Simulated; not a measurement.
All-electron atom: Am I in [Hg] 5f7 6p5 7s2 7p1 (not the ground configuration).

All-electron calculation, Dirac Kohn-Sham, LDA (Slater exchange, Perdew-Wang correlation), spin-unpolarised, spherical densities, point nucleus; open shells are shared between the two j in proportion to 2j + 1. Program: a radial shooting solver on a logarithmic mesh with Libxc functionals.

Energy parts (hartree):
part                       energy
total                 -30504.8901
kinetic                38145.3002
electron-nucleus      -79470.3370
Hartree                11313.2241
exchange-correlation    -493.0774

Orbitals (lengths in bohr, moments of r in powers of bohr):
orbital,occ.,eigenvalue (hartree),<r^2>,<1/r>,small-component weight
1s1/2,2,-4602.872,0.0002384,130.6,1.38e-01
2s1/2,2,-870.3582,0.003495,33.22,3.26e-02
2p1/2,2,-840.0435,0.002392,33.09,3.28e-02
2p3/2,4,-674.8764,0.003554,23.65,2.73e-02
3s1/2,2,-222.0367,0.02265,12.03,1.12e-02
3p1/2,2,-208.2787,0.02028,11.91,1.12e-02
3p3/2,4,-169.8998,0.02637,9.412,9.59e-03
3d3/2,4,-148.4207,0.01970,9.319,9.49e-03
3d5/2,6,-140.7791,0.02131,8.833,9.10e-03
4s1/2,2,-57.69560,0.1044,5.159,4.14e-03
4p1/2,2,-51.44902,0.1037,5.043,4.03e-03
4p3/2,4,-41.27120,0.1306,4.180,3.41e-03
4d3/2,4,-31.41957,0.1288,4.006,3.20e-03
4d5/2,6,-29.56944,0.1372,3.834,3.05e-03
4f5/2,6,-16.58767,0.1283,3.581,2.71e-03
4f7/2,8,-16.09213,0.1323,3.516,2.65e-03
5s1/2,2,-13.10563,0.4386,2.316,1.38e-03
5p1/2,2,-10.61851,0.4731,2.202,1.28e-03
5p3/2,4,-8.09982,0.5973,1.876,1.06e-03
5d3/2,4,-4.47735,0.7440,1.654,8.52e-04
5d5/2,6,-4.10332,0.7969,1.587,8.02e-04
6s1/2,2,-2.04889,2.128,0.9708,3.35e-04
6p1/2,1.66667,-1.32133,2.665,0.8599,2.67e-04
6p3/2,3.33333,-0.91508,3.606,0.7220,1.98e-04
5f5/2,3,-0.29677,2.043,1.048,3.79e-04
5f7/2,4,-0.25245,2.201,1.016,3.59e-04
7s1/2,2,-0.21813,15.33,0.3420,4.54e-05
7p1/2,0.333333,-0.09838,25.92,0.2625,2.59e-05
7p3/2,0.666667,-0.06696,36.39,0.2199,1.83e-05

The highest occupied level is 7p3/2 at -1.822 eV. The density falls to 0.001 e/bohr^3 at r = 5.50 bohr.

The calculation behind this took 0.24 s (wall time) on one thread (processor not recorded).
